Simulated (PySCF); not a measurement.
[Hf(N(CH3)2)4], neutral singlet in the gas phase. 

Cartesian coordinates (Å):
```xyz
37

Hf     0.2419    -0.0553     0.0107
N      0.6769     1.3340     1.4768
C      1.6775     2.3360     1.1729
C      0.1817     1.4383     2.8297
H      1.2791     3.3693     1.2635
H      2.5621     2.2693     1.8424
H      2.0481     2.2233     0.1359
H      0.9899     1.3128     3.5824
H     -0.2873     2.4260     3.0267
H     -0.5773     0.6638     3.0280
N     -0.8682    -1.5868     0.8422
C     -2.2399    -1.2967     1.2049
C     -0.5163    -2.9694     1.0671
H     -2.9691    -1.9095     0.6323
H     -2.4378    -1.4800     2.2828
H     -2.4853    -0.2354     1.0081
H     -0.6318    -3.2608     2.1329
H     -1.1505    -3.6647     0.4755
H      0.5322    -3.1561     0.7826
N     -0.8254     0.8708    -1.4965
C     -1.4650     0.0223    -2.4806
C     -1.1095     2.2717    -1.7041
H     -2.5714     0.1283    -2.4776
H     -1.1207     0.2429    -3.5138
H     -1.2424    -1.0447    -2.2876
H     -0.7653     2.6236    -2.7001
H     -2.1977     2.4915    -1.6465
H     -0.6072     2.8887    -0.9410
N      1.9813    -0.8400    -0.7811
C      2.3998    -0.9618    -2.1581
C      2.9981    -1.2837     0.1499
H      3.3070    -0.3572    -2.3756
H      2.6437    -2.0115    -2.4281
H      1.6038    -0.6192    -2.8395
H      3.2551    -2.3559     0.0125
H      3.9438    -0.7081     0.0519
H      2.6554    -1.1659     1.1958
```
Charge 0, spin multiplicity 1.

All levels are single points at this geometry (r2SCAN-D4/def2-SVP); Pople sets use spherical d functions. Orbital energies aren't observables, and empty levels follow the basis.

```csv
level,HOMO (eV),LUMO (eV),gap (eV),dipole (D),"vertical IE, Delta-SCF (eV)"
B3LYP-D3(BJ)/def2-TZVP in PySCF,-5.57,0.11,5.68,0.00,–
TPSSh-D3(BJ)/def2-TZVP in PySCF,-5.09,-0.02,5.07,0.00,–
B3LYP/6-31G* (LANL2DZ on Hf) in PySCF,-5.32,0.19,5.51,0.00,6.84
B3LYP/LANL2DZ in PySCF,-5.17,0.34,5.51,0.00,–
SVWN5/6-31G* (LANL2DZ on Hf) in PySCF,-4.36,-0.61,3.75,0.00,–
HF/6-31G* (LANL2DZ on Hf) in PySCF,-8.73,2.84,11.57,0.00,–
```
